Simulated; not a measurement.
Np, 93 electrons, occupied as [Rn] 5f4 6d1 7s2.

Calculated with a radial shooting solver on a logarithmic mesh with Libxc functionals: scalar-relativistic Kohn-Sham, r2SCAN, spin-unpolarised, spherical densities, finite nucleus; meta-GGA in the generalised Kohn-Sham scheme; Fermi nuclear charge, rms radius 5.7436 fm.

Energy parts (hartree):
total: -28751.6660
kinetic: 33922.8938
electron-nucleus: -72873.9382
Hartree: 10680.6558
exchange-correlation: -481.2775

Orbitals (lengths in bohr, moments of r in powers of bohr; <r^-3> diverges for s and p1/2; r(90%) holds 90 % of the orbital's charge):
orbital  occ.  eigenvalue (hartree)  <r^-3>       <r^4>  r(90%)      <r^2>
1s          2             -4378.996       -   1.852e-07  0.0249  0.0002541
2s          2             -823.6017       -  0.00002521  0.0882   0.003788
2p          6             -681.9983   49760  0.00002319  0.0862   0.003406
3s          2             -209.2940       -   0.0008867   0.214    0.02423
3p          6             -169.9465   12150    0.001067   0.224    0.02610
3d         10             -136.1974    1333   0.0008267   0.211    0.02178
4s          2             -54.04399       -     0.01780   0.450     0.1116
4p          6             -41.14961    3211     0.02479   0.489     0.1305
4d         10             -28.26999   322.2     0.03116   0.520     0.1424
4f         14             -14.71315   72.16     0.03547   0.537     0.1412
5s          2             -12.14080       -      0.3212   0.923     0.4789
5p          6              -8.14341   760.1      0.5277    1.05     0.6080
5d         10              -3.92411   62.89       1.079    1.25     0.8438
5f          4              -0.15050   6.223       15.97    2.30      2.506
6s          2              -1.87834       -       7.821    2.05      2.331
6p          6              -0.91318   122.2       19.35    2.57      3.574
6d          1              -0.07999   3.892       317.3    5.15      12.54
7s          2              -0.16169       -       526.7    5.92      18.51
7p          0              -0.03585   8.657        2555    8.67      38.18

The highest occupied level is 6d at -2.177 eV. The density falls to 0.001 e/bohr^3 at r = 5.36 bohr.

Time and hardware: the calculation behind this took 0.17 s of wall time on one thread (processor not recorded).
